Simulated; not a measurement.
At2+, configuration [Hg] 6p3. Calculated with a radial shooting solver on a logarithmic mesh with Libxc functionals: Dirac Kohn-Sham, BLYP, spin-unpolarised, spherical densities, point nucleus; open shells are shared between the two j in proportion to 2j + 1.

Unscreened Slater integrals over Kohn-Sham orbitals (cm^-1). Large and small components are both included.

| integral | value |
|---|---|
| F0(6p3/2,6p3/2) | 81053 |
| F2(6p3/2,6p3/2) | 44303 |
| F0(6p3/2,6p1/2) | 85229 |
| G2(6p3/2,6p1/2) | 44888 |
| F0(6p3/2,6s1/2) | 90010 |
| G1(6p3/2,6s1/2) | 53497 |
| F0(6p3/2,5d5/2) | 99561 |
| F2(6p3/2,5d5/2) | 31553 |
| G1(6p3/2,5d5/2) | 10644 |
| G3(6p3/2,5d5/2) | 9585.5 |
| F0(6p1/2,6p1/2) | 90438 |
| F0(6p1/2,6s1/2) | 96579 |
| G1(6p1/2,6s1/2) | 65180 |
| F0(6p1/2,5d5/2) | 109490 |
| G3(6p1/2,5d5/2) | 14367 |
| F0(6s1/2,6s1/2) | 104610 |
| F0(6s1/2,5d5/2) | 123170 |
| G2(6s1/2,5d5/2) | 25113 |
| F0(5d5/2,5d5/2) | 174290 |
| F2(5d5/2,5d5/2) | 91794 |
| F4(5d5/2,5d5/2) | 61770 |

Cost: the calculation behind this took 0.21 s of wall time on one thread (processor not recorded).
